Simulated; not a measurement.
The indium ion In4+, configuration [Kr] 4d8 5p1 (not the ground configuration). Calculated with a radial shooting solver on a logarithmic mesh with Libxc functionals: Dirac Kohn-Sham, RPBE, spin-unpolarised, spherical densities, finite nucleus; open shells fill j = l - 1/2 first; Fermi nuclear charge, rms radius 4.6156 fm.

Unscreened Slater integrals over Kohn-Sham orbitals (hartree). Large and small components are both included. Empty in this configuration: 5s1/2.

| integral | value |
|---|---|
| F0(5p1/2,5p1/2) | 0.39232 |
| F0(5p1/2,4d5/2) | 0.48125 |
| G3(5p1/2,4d5/2) | 0.050234 |
| F0(5p1/2,4d3/2) | 0.48195 |
| G1(5p1/2,4d3/2) | 0.053832 |
| F0(5p1/2,4p3/2) | 0.49208 |
| G2(5p1/2,4p3/2) | 0.033864 |
| F0(5p1/2,5s1/2) | 0.41404 |
| G1(5p1/2,5s1/2) | 0.28142 |
| F0(4d5/2,4d5/2) | 0.83111 |
| F2(4d5/2,4d5/2) | 0.42178 |
| F4(4d5/2,4d5/2) | 0.27925 |
| F0(4d5/2,4d3/2) | 0.83528 |
| F2(4d5/2,4d3/2) | 0.42379 |
| G2(4d5/2,4d3/2) | 0.42349 |
| G4(4d5/2,4d3/2) | 0.28041 |
| F0(4d5/2,4p3/2) | 0.89780 |
| F2(4d5/2,4p3/2) | 0.45527 |
| G1(4d5/2,4p3/2) | 0.57816 |
| G3(4d5/2,4p3/2) | 0.35728 |
| F0(4d5/2,5s1/2) | 0.53103 |
| G2(4d5/2,5s1/2) | 0.078332 |
| F0(4d3/2,4d3/2) | 0.83953 |
| F2(4d3/2,4d3/2) | 0.42590 |
| F0(4d3/2,4p3/2) | 0.90313 |
| F2(4d3/2,4p3/2) | 0.45889 |
| G1(4d3/2,4p3/2) | 0.58339 |
| G3(4d3/2,4p3/2) | 0.36070 |
| F0(4d3/2,5s1/2) | 0.53193 |
| G2(4d3/2,5s1/2) | 0.076303 |
| F0(4p3/2,4p3/2) | 0.98378 |
| F2(4p3/2,4p3/2) | 0.51753 |
| F0(4p3/2,5s1/2) | 0.54506 |
| G1(4p3/2,5s1/2) | 0.043058 |
| F0(5s1/2,5s1/2) | 0.44132 |

The run behind this took 0.13 s of wall time on one thread of Arm Neoverse V2. The host was shared, so the time is rough.
